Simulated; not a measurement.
Results of a calculation; reference values are marked as such.
Cf IV, 95 electrons, occupied as [Rn] 5f9. Level of theory: Dirac Kohn-Sham, PBE, spin-unpolarised, spherical densities, point nucleus; open shells are shared between the two j in proportion to 2j + 1 (a radial shooting solver on a logarithmic mesh with Libxc functionals).

Unscreened Slater integrals over Kohn-Sham orbitals (eV). Large and small components are both included.

\begin{tabular}{lr}
integral & value \\ \hline
F0(5f7/2,5f7/2) & 21.700 \\
F2(5f7/2,5f7/2) & 10.726 \\
F4(5f7/2,5f7/2) & 6.9851 \\
F6(5f7/2,5f7/2) & 5.1219 \\
F0(5f7/2,5f5/2) & 21.997 \\
F2(5f7/2,5f5/2) & 10.880 \\
F4(5f7/2,5f5/2) & 7.0900 \\
G2(5f7/2,5f5/2) & 10.864 \\
G4(5f7/2,5f5/2) & 7.0812 \\
G6(5f7/2,5f5/2) & 5.1947 \\
F0(5f7/2,6p3/2) & 16.760 \\
F2(5f7/2,6p3/2) & 7.2291 \\
G2(5f7/2,6p3/2) & 4.5595 \\
G4(5f7/2,6p3/2) & 3.3905 \\
F0(5f7/2,6p1/2) & 18.707 \\
G4(5f7/2,6p1/2) & 4.6705 \\
F0(5f5/2,5f5/2) & 22.306 \\
F2(5f5/2,5f5/2) & 11.049 \\
F4(5f5/2,5f5/2) & 7.2071 \\
F0(5f5/2,6p3/2) & 16.881 \\
F2(5f5/2,6p3/2) & 7.1564 \\
G2(5f5/2,6p3/2) & 4.3584 \\
G4(5f5/2,6p3/2) & 3.2647 \\
F0(5f5/2,6p1/2) & 18.878 \\
G2(5f5/2,6p1/2) & 6.2725 \\
F0(6p3/2,6p3/2) & 14.702 \\
F2(6p3/2,6p3/2) & 8.0635 \\
F0(6p3/2,6p1/2) & 15.737 \\
G2(6p3/2,6p1/2) & 7.9588 \\
F0(6p1/2,6p1/2) & 17.148 \\
\end{tabular}

Time and hardware: the run behind this took 0.29 s on one thread (processor not recorded).
